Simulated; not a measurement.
Polarisability of the francium ion Fr7+, [Hg], at imaginary frequency. All-electron calculation, non-relativistic Kohn-Sham, PBE, spin-polarised, spherical densities, point nucleus; relativity is left out, which matters for an element this heavy. Program: a radial shooting solver on a logarithmic mesh with Libxc functionals. Response by self-consistent Sternheimer equations with the Hartree and adiabatic LDA kernel.

w (hartree)  alpha1(iw) (bohr^3)  alpha2(iw) (bohr^5)
0.00266                    5.777                10.26
0.0143                     5.774                10.26
0.0360                     5.760                10.25
0.0697                     5.713                10.23
0.118                      5.599                10.18
0.186                      5.362                10.07
0.280                      4.932                9.832
0.413                      4.271                9.377
0.605                      3.436                8.555
0.892                      2.587                7.216
1.35                       1.866                5.381
2.12                       1.282                3.420
3.59                      0.7652                1.817
6.94                      0.3309               0.7322
17.5                     0.08661               0.1569

Static values: alpha1 = 5.777 bohr^3 (0.8560 angstrom^3; uncoupled 11.04), alpha2 = 10.26 bohr^5, alpha3 = 40.71 bohr^7. C6 = 22.36, C8 = 252.0, triple-dipole C9 = 83.80 atomic units. One-pole (London) frequency 4 C6 / (3 alpha1^2) = 0.894 hartree, against 3.398 for minus the highest occupied eigenvalue.

The calculation behind this needed 3.1 s on one thread (processor not recorded).
